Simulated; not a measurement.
All-electron atom: neutral dubnium in [Rn] 5f14 6d3 7s2. All-electron calculation, Dirac Kohn-Sham, PBEsol, spin-unpolarised, spherical densities, finite nucleus; open shells fill j = l - 1/2 first; Fermi nuclear charge, rms radius 5.96 fm (estimated from 0.836 A^(1/3) + 0.57 fm). Program: a radial shooting solver on a logarithmic mesh with Libxc functionals.

Radial electron density D(r) = 4 pi r^2 rho(r):

r (bohr)  D(r) (e/bohr)
0.002728          125.9
0.003727          152.9
0.005132          173.1
0.007011          178.6
0.009656          168.3
0.0133            154.1
0.01817           158.5
0.02502           188.7
0.03418           209.8
0.04707           188.6
0.06481           173.8
0.08855           205.7
0.1219            187.3
0.1666            140.9
0.2294            160.3
0.3159            114.3
0.4316            62.49
0.5944            59.65
0.812             40.38
1.118             21.52
1.528             10.02
2.104             3.942
2.897             1.802
3.958            0.7339
5.451            0.1608
7.447           0.01749
10.26         0.0007220

D(r) has 5 maxima, at r = 0.00663, 0.0345, 0.0983, 0.235, 0.536 bohr, and minima at 0.0149, 0.0603, 0.171, 0.479 bohr, inside which lie 2.17, 10.67, 30.39, 63.97 electrons.

Timing: the run behind this took 0.29 s (wall time) on one thread (processor not recorded).
